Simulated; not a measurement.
Reactions of CH₃BClFS (`CSB(F)Cl`).

Gas-phase electronic energies from the program, PBE0-D4/def2-TZVP geometries. CBS: MP2 limit from def2 TZ/QZ plus the TZ coupled-cluster correction, frozen cores. This one scheme is used for every species, atoms too. Open shells (•) are unrestricted, without spin–orbit coupling. Spin–orbit coupling would lower the free atoms: a little for B, C, Cl, F, S. Each species was taken in one conformer, which may not be the lowest.

Q: Order these by ΔE at CCSD(T)/CBS, lowest first. (Best estimate.)
A. `CSB(F)Cl` + H₂O → `CSB(O)F` + HCl
B. `CSB(F)Cl` + `FC(F)(F)C1=CC(C(F)(F)F)=[O+][Al-]([Cl])([Cl])[O]1` → `F[B-]1(Cl)OC(C(F)(F)F)=CC(C(F)(F)F)=[O+]1` + `C[S][Al]([Cl])[Cl]`
C. `CSB(F)Cl` → `[CH2]` (triplet) + `FB(S)Cl`
D. `CSB(F)Cl` + `CCO` → `CCOB(F)Cl` + CH₃SH
E. `CSB(F)Cl` + `CO[SiH2]C#N` → `N#CB(F)Cl` + `CO[SiH2]SC`
F. `CSB(F)Cl` + SiH₄ → `CSB(F)[SiH3]` + HCl
G. `CSB(F)Cl` + `CSCO` → `COCSC` + `FB(S)Cl`
H. `CSB(F)Cl` → B• + C• + Cl• + F• + 3 H• + S•

A: D (-0.71 eV), A (-0.43 eV), E (+0.20 eV), G (+0.38 eV), B (+0.91 eV), F (+1.07 eV), C (+4.46 eV), H (+31.95 eV).

Largest T1 diagnostic: 0.015, for `F[B-]1(Cl)OC(C(F)(F)F)=CC(C(F)(F)F)=[O+]1`.

Wall times of runs on species here: PBE0-D4/def2-TZVP vibrational analysis (16 runs), 0.8 s to 4.3 min each. They ran on 2 to 4 threads of various AMD EPYC, Arm Neoverse and Intel Xeon processors (where recorded), plus one NVIDIA H100 GPU for one of the runs. Some shared hosts and GPUs; development build.
